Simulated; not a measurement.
Stretching the C5–H7 bond in C2H5Ga (SMILES C=[CH][GaH2]) (multiplicity 1 held, fragments rigid). Energies count from the point at 1.087 Å.
Geometry at that point (charge 0, multiplicity 1):
| atom | x (Å) | y (Å) | z (Å) |
|---|---|---|---|
| Ga | -0.0872 | 0.1010 | 0.7331 |
| H | -0.7654 | 1.5190 | 0.7893 |
| H | 0.2279 | -0.7070 | 2.0423 |
| C | 0.3454 | -0.6089 | -1.0414 |
| C | 0.0737 | 0.0855 | -2.1491 |
| H | 0.8153 | -1.5827 | -1.1577 |
| H | 0.3034 | -0.2854 | -3.1448 |
| H | -0.3946 | 1.0646 | -2.1111 |

R- and RO- levels are restricted; in cc, def2 and unpolarised 6-31G sets they are followed outwards from rest. Unrestricted levels (U-) break spin symmetry where that is lower. Active spaces are followed from a long bond inwards. Levels need not reach the same state.

Correlated levels freeze the cores. Filled d and f shells under p-block atoms count as core.

Programs: an electronic-structure code with Gaussian orbitals. Values without a source in brackets are computed.

```json
[
 {"level": "R-HF/cc-pVDZ", "energy at R = 3.479 Å (kcal/mol)": "189.18"},
 {"level": "U-SCS-MP2/cc-pVDZ", "energy at R = 3.479 Å (kcal/mol)": "?"},
 {"level": "U-CCSD/cc-pVDZ", "energy at R = 3.479 Å (kcal/mol)": "109.12"},
 {"level": "R-CCSD(T)/cc-pVDZ", "energy at R = 3.479 Å (kcal/mol)": "97.70"},
 {"level": "U-CCSD(T)/cc-pVDZ", "energy at R = 3.479 Å (kcal/mol)": "109.29"},
 {"level": "CASSCF(2,2)/cc-pVDZ", "energy at R = 3.479 Å (kcal/mol)": "?"},
 {"level": "SC-NEVPT2 on CASSCF(2,2)/cc-pVDZ", "energy at R = 3.479 Å (kcal/mol)": "107.84"},
 {"level": "FIC-MRCISD on CASSCF(2,2)/cc-pVDZ", "energy at R = 3.479 Å (kcal/mol)": "108.85"},
 {"level": "FIC-MRCISD+Q on CASSCF(2,2)/cc-pVDZ", "energy at R = 3.479 Å (kcal/mol)": "108.93"}
]
```

The R-CCSD(T) value lies well below the U-CCSD(T) and MRCI ones because restricted coupled cluster breaks down at so long a bond: this is a failure of the method, not the bond's true energy.

What belongs in the gaps?


- U-SCS-MP2/cc-pVDZ, energy at R = 3.479 Å (kcal/mol): 117.18
- CASSCF(2,2)/cc-pVDZ, energy at R = 3.479 Å (kcal/mol): 102.28

Doubts at one or more of the structures used: a restricted determinant that unrestricted orbitals would lower (R-HF/cc-pVDZ, R-CCSD(T)/cc-pVDZ); a spin-contaminated determinant (U-SCS-MP2/cc-pVDZ, U-CCSD/cc-pVDZ, U-CCSD(T)/cc-pVDZ); other coupled-cluster roots lie near (R-CCSD(T)/cc-pVDZ); T1 above 0.05 (R-CCSD(T)/cc-pVDZ).
